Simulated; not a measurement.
Question: At55+, configuration [Ar] 3d10 4s2. Method: scalar-relativistic Kohn-Sham, LB94 model potential, spin-polarised, spherical densities, finite nucleus; Fermi nuclear charge, rms radius 5.5391 fm; computed with a radial shooting solver on a logarithmic mesh with Libxc functionals. Some entries of the table are withheld. Estimate them.

orbital  occ.  eigenvalue (eV)  r(max) (bohr)
1s          2              (1)            (2)
2s          2        -20601.94        0.05422
2p          6        -18011.24        0.04544
3s          2        -7258.140         0.1518
3p          6        -6516.688         0.1522
3d         10        -5822.387            (3)
4s          2        -3606.369            (4)

Answer: 
(1) 1s eigenvalue (eV): -99366.88
(2) 1s r(max) (bohr): 0.009295
(3) 3d r(max) (bohr): 0.1233
(4) 4s r(max) (bohr): 0.3179

Timing: the run behind this took 0.15 s (wall time) on one thread (processor not recorded).
